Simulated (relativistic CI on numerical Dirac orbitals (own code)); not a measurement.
Sensitivity of the levels of Db⁴⁶⁺ to α and to the nuclear radius

Method of calculation: Dirac-Coulomb-Breit CI, KLI orbitals optimised for each configuration, derivatives by finite differences, unscaled Slater integrals, QED left out (own radial code, finite nucleus).

Configurations in the expansion (outside the closed core [Ar] 3d10 4s2): 4p⁶4d¹⁰4f¹³, 4p⁶4d⁹4f¹⁴, 4p⁶4d¹⁰4f¹²5s, 4p⁶4d¹⁰4f¹¹5s², 4p⁶4d¹⁰4f¹²5p, 4p⁵4d¹⁰4f¹⁴, 4p⁶4d¹⁰4f¹²5d, 4p⁶4d⁹4f¹³5s. Levels of other configurations are missing.

With x = (α/α₀)² − 1 an excitation energy changes as ω = ω₀ + qx; K = 2q/ω₀ is the relative enhancement. Terms are leading LS components, so labels can repeat. The field-shift factor is F = δν/δ⟨r²⟩ for the transition from the lowest level.

Lowest level 4p⁶4d¹⁰4f¹³ ²F°7/2.

| Level | ω₀ (cm⁻¹) | q (cm⁻¹) | K | F (GHz/fm²) |
| --- | --- | --- | --- | --- |
| 4p⁶4d¹⁰4f¹³ ²F°5/2 | 210087 | 193100 | 1.84 | 49.3 |
| 4p⁶4d¹⁰4f¹²5s ⁴H13/2 | 2749944 | -3.434e+06 | -2.5 | 17000 |
| 4p⁶4d¹⁰4f¹²5s ²H11/2 | 2766631 | -3.424e+06 | -2.48 | 17000 |
| 4p⁶4d¹⁰4f¹²5s ⁴F9/2 | 2769603 | -3.433e+06 | -2.48 | 17000 |
| 4p⁶4d¹⁰4f¹²5s ²F7/2 | 2780333 | -3.427e+06 | -2.46 | 17000 |
| 4p⁶4d¹⁰4f¹²5s ²D5/2 | 2833755 | -3.428e+06 | -2.42 | 17000 |
| 4p⁶4d¹⁰4f¹²5s ²D3/2 | 2837034 | -3.423e+06 | -2.41 | 17000 |
| 4p⁶4d¹⁰4f¹²5s ⁴P1/2 | 2934219 | -3.417e+06 | -2.33 | 17000 |
| 4p⁶4d¹⁰4f¹²5s ⁴H11/2 | 2960049 | -3.237e+06 | -2.19 | 17000 |
| 4p⁶4d¹⁰4f¹²5s ⁴H9/2 | 2960928 | -3.236e+06 | -2.19 | 17000 |
| 4p⁶4d¹⁰4f¹²5s ⁴F7/2 | 2977955 | -3.238e+06 | -2.17 | 17100 |
| 4p⁶4d¹⁰4f¹²5s ²G9/2 | 2982296 | -3.235e+06 | -2.17 | 17000 |
| 4p⁶4d¹⁰4f¹²5s ⁴F5/2 | 2988960 | -3.234e+06 | -2.16 | 17000 |
| 4p⁶4d¹⁰4f¹²5s ²F7/2 | 2991178 | -3.231e+06 | -2.16 | 17000 |
| 4p⁶4d¹⁰4f¹²5s ⁴P5/2 | 3039427 | -3.233e+06 | -2.13 | 17000 |
| 4p⁶4d¹⁰4f¹²5s ⁴F3/2 | 3043346 | -3.232e+06 | -2.12 | 17000 |
| 4p⁶4d¹⁰4f¹²5s ²I13/2 | 3050601 | -3.244e+06 | -2.13 | 17000 |
| 4p⁶4d¹⁰4f¹²5s ²I11/2 | 3052683 | -3.241e+06 | -2.12 | 17000 |
| 4p⁶4d¹⁰4f¹²5s ⁴P3/2 | 3074992 | -3.232e+06 | -2.1 | 17000 |
| 4p⁶4d¹⁰4f¹²5s ²P1/2 | 3086328 | -3.228e+06 | -2.09 | 17000 |
| 4p⁶4d¹⁰4f¹²5s ⁴H7/2 | 3177158 | -3.044e+06 | -1.92 | 17100 |
| 4p⁶4d¹⁰4f¹²5s ²H9/2 | 3186578 | -3.039e+06 | -1.91 | 17100 |
| 4p⁶4d¹⁰4f¹²5s ²D3/2 | 3234436 | -3.046e+06 | -1.88 | 17100 |

At this charge energies of transitions that change n are usually good to better than 1 %, and those within a shell (Δn = 0) to a few per cent.
